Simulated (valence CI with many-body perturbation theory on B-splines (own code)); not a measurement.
Values are calculated unless marked as measured or tabulated.
Hyperfine factors and g values of Sg CI

Level of theory: relativistic CI+MBPT: four valence electrons over a frozen Dirac-Fock core [He], a basis of 11 s, 11 p, 9 d, 7 f, 5 g, 2 h, 1 i functions for each j, with the one-electron correlation potential Σ1 (screened to all orders), the two-electron term Σ2, the three-electron term Σ3, Breit, model QED; selected single and double excitations, second order for the rest (own B-spline code, finite nucleus).

No measured spectrum was set against this ion. As an estimate, large intervals hold to a few tenths of a per cent, small ones and those within an open d or f shell to about a per cent. Among the levels kept, up to 270 cm⁻¹ of a level comes from second order outside the variational space, and about a tenth of that is noise between levels of different J, which matters for small intervals.

A/g_I is the dipole constant over the nuclear g factor μ/I (μ in nuclear magnetons, uniformly magnetised nucleus), B/Q the quadrupole constant per barn. Both hold the static response of the core; the bare values leave it out. Large factors of s and p1/2 electrons are usually good to 5 to 10 %; those of open d and f shells near neutrality can be off by tens of per cent, and small factors of p3/2, d and f electrons come from cancelling terms and can be off by a factor of two or in sign, in half-filled shells by more. B is blank for J = 1/2, where it vanishes, and for nearly pure S terms. Energies count from the lowest level. Levels with J = 0 are left out.

Levels are named by their leading jj configuration (3d3/2^4 stands for four electrons in 3d with j = 3/2), which in mixed levels can hold well under half, so a name can repeat and another be missing. Letters in brackets count levels of one name in rising energy.

```
                     Level  E (× 10³ cm⁻¹)      g  A/g_I (MHz)  A/g_I bare  B/Q (MHz/b)  B/Q bare
    (2s^2 2p1/2 2p3/2) J=1           66706  1.435    -1.32e+07   -1.31e+07      3020000   3020000
    (2s^2 2p1/2 2p3/2) J=2           66801  1.080     1.88e+07    1.88e+07      5910000   5920000
    (2s 2p1/2^2 2p3/2) J=2           71110  1.421     4.52e+07    4.49e+07      5950000   5960000
    (2s 2p1/2^2 2p3/2) J=1           72327  1.094    -3.98e+07   -3.93e+07      3170000   3170000
        (2s^2 2p3/2^2) J=2          134280  1.254      2810000     2860000       124000    124000
(2s 2p1/2 2p3/2^2) J=2 [a]          137610  1.509     2.93e+07    2.91e+07       389000    390000
    (2s 2p1/2 2p3/2^2) J=3          137940  1.242     4.20e+07    4.17e+07        -8110     -8180
(2s 2p1/2 2p3/2^2) J=2 [b]          139330  0.996     -4230000    -3970000      -271000   -271000
(2s 2p1/2 2p3/2^2) J=1 [a]          139340  1.274    -5.11e+07   -5.05e+07     -1400000  -1400000
(2s 2p1/2 2p3/2^2) J=1 [b]          139390  1.218     1.15e+08    1.14e+08      1080000   1080000
     (2p1/2^2 2p3/2^2) J=2          143990  1.258      2650000     2780000       122000    122000
          (2s 2p3/2^3) J=2          206080  1.406     4.57e+07    4.53e+07     -6110000  -6120000
          (2s 2p3/2^3) J=1          207300  1.104    -4.02e+07   -3.97e+07     -2870000  -2870000
       (2s^2 2p1/2 3s) J=1          209250  1.249     5.88e+07    5.86e+07       -26200    -26300
    (2s^2 2p1/2 3p1/2) J=1          210420  0.581     4.40e+07    4.40e+07        -6100     -6100
       (2p1/2 2p3/2^3) J=1          211230  1.435    -1.35e+07   -1.33e+07     -3020000  -3020000
       (2p1/2 2p3/2^3) J=2          211320  1.077     1.89e+07    1.89e+07     -6160000  -6170000
       (2s 2p1/2^2 3s) J=1          213400  1.928     1.12e+08    1.11e+08         4900      4900
    (2s 2p1/2^2 3p1/2) J=1          214740  1.260     9.71e+07    9.62e+07        -9590     -9590
    (2s^2 2p1/2 3p3/2) J=2          230480  1.111     1.75e+07    1.75e+07      1980000   1980000
    (2s^2 2p1/2 3p3/2) J=1          230510  1.488    -1.57e+07   -1.56e+07      1000000   1000000
    (2s^2 2p1/2 3d3/2) J=2          231300  0.710     1.72e+07    1.72e+07       386000    388000
    (2s^2 2p1/2 3d3/2) J=1          231520  0.821    -1.62e+07   -1.62e+07       191000    191000
    (2s 2p1/2^2 3p3/2) J=2          234660  1.448     4.32e+07    4.28e+07      1960000   1960000
    (2s 2p1/2^2 3p3/2) J=1          234780  1.148    -4.23e+07   -4.18e+07      1010000   1010000
    (2s 2p1/2^2 3d3/2) J=1          235510  0.480    -4.28e+07   -4.24e+07       186000    186000
    (2s 2p1/2^2 3d3/2) J=2          235530  1.054     4.38e+07    4.33e+07       366000    368000
    (2s^2 2p1/2 3d5/2) J=3          235690  1.065     1.14e+07    1.13e+07       353000    354000
    (2s^2 2p1/2 3d5/2) J=2          235700  1.276    -1.02e+07   -1.02e+07       319000    320000
    (2s 2p1/2^2 3d5/2) J=3          239780  1.292     2.91e+07    2.88e+07       348000    350000
    (2s 2p1/2^2 3d5/2) J=2          239970  1.043    -2.87e+07   -2.84e+07       280000    281000
       (2s^2 2p3/2 3s) J=2          277130  1.430     1.48e+07    1.48e+07      6130000   6130000
```

Timing: the calculation behind this took 2.6 min of wall time on one thread of Arm Neoverse V2. The host was shared, so the time is rough.
